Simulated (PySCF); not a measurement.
Molecule: 2,3-dimethylpyrazine (SMILES c1nc(C)c(C)nc1).

Bonds (- single, = double, # triple, : aromatic): C1-C2, C2:N3, N3:C4, C4:C5, C5:N6, N6:C7, C7-C8, C7:C2. C1 carries H9, H10, H11; C4 carries H12; C5 carries H13; C8 carries H14, H15, H16.

Frames of a GFN2-xTB Langevin trajectory at 400 K; GIAO PBE0/pcSseg-1 shieldings in PySCF 2.14.0 with density-fitted response routines, gas phase, non-relativistic; equivalent atoms averaged within each frame.

Shifts are taken against calculated references (same method and geometry level): 13C (186.93 ppm) and 1H (31.72 ppm) vs TMS; 15N (267.73 ppm) vs NH3. The references are static minima.

Task: How do the shifts (ppm) fluctuate along the trajectory?

Result: 
| time (fs) | C2/C7 | C4/C5 | C1/C8 | N3/N6 | H12/H13 | H9/H10/H11/H14/H15/H16 |
| --- | --- | --- | --- | --- | --- | --- |
| 250 | 152.5 | 148.0 | 28.4 | 377.6 | 8.84 | 3.01 |
| 425 | 156.0 | 150.4 | 23.7 | 377.3 | 8.74 | 2.44 |
| 625 | 161.0 | 158.4 | 24.5 | 391.8 | 9.20 | 3.09 |
| 800 | 164.0 | 139.1 | 25.4 | 364.7 | 8.14 | 2.74 |
| 1000 | 162.7 | 145.4 | 21.2 | 371.1 | 8.27 | 1.93 |
| mean of frames | 159.2 | 148.3 | 24.6 | 376.5 | 8.64 | 2.64 |
| standard deviation | 4.9 | 7.1 | 2.6 | 10.0 | 0.43 | 0.47 |

5 frames give an uncertainty of the mean of about the standard deviation over 2.2 at best, since frames this close in time may not be independent; classical motion lacks zero-point vibration, and the reference would need the same averaging.

Timing: 5 timed runs behind this (PBE0/pcSseg-1 NMR shielding; inputs of 16 atoms) took 19 to 27 s of wall time each (median 19 s), on one thread of Arm Neoverse V1. The hosts were shared with other jobs.
